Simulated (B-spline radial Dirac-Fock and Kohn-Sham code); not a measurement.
Characteristic X-ray lines: At²⁴⁺

System: the At²⁴⁺ ion in the configuration [Kr] 4d10 4f14 5s1.

Input file task.json (cfg lists n, l and occupation; rrms is the nuclear radius in fm):

```json
{"items": [{
  "Z": 85,
  "q": 24,
  "cfg": [[1, 0, 2], [2, 0, 2], [2, 1, 6], [3, 0, 2], [3, 1, 6], [3, 2, 10], [4, 0, 2], [4, 1, 6], [4, 2, 10], [4, 3, 14], [5, 0, 1]],
  "A": 210,
  "rrms": 5.5391,
  "do": ["binding"]
}]}
```

Launch: `python xray_run.py task.json out`

Level of theory: Dirac-Fock energy differences between relaxed states, corrected for Breit and QED terms; an atomic code on a B-spline grid. A line energy is the difference of two single-hole energies; the list is a selection of electric-dipole transitions between resolved j subshells. The model has no electron correlation.

```
 line  energy (keV)  wavelength (Å)
 K-N3        95.017         0.13049
 K-N2        94.867         0.13069
 K-M3        92.336         0.13428
 K-M2        91.749         0.13513
 K-L3        81.525         0.15208
 K-L2        78.953         0.15704
L1-N3        16.772         0.73925
L1-N2        16.622         0.74592
L2-N4        16.290         0.76109
L3-O1        14.125         0.87778
L1-M3        14.091         0.87990
L2-M4        13.892         0.89250
L3-N5        13.747         0.90193
L3-N4        13.718         0.90379
L1-M2        13.504         0.91815
L2-M1        12.479         0.99358
L3-M5        11.441          1.0836
L3-M4        11.320          1.0953
L3-M1        9.9064          1.2516
M3-N5        2.9361          4.2228
M4-N6        2.7241          4.5513
M5-N7        2.6091          4.7520
M5-N6        2.6025          4.7641
M5-N3        2.0502          6.0475
M4-N2        2.0217          6.1326
```

Values without a named source are computed, but for edge energies of neutral atoms, which are taken from tables.
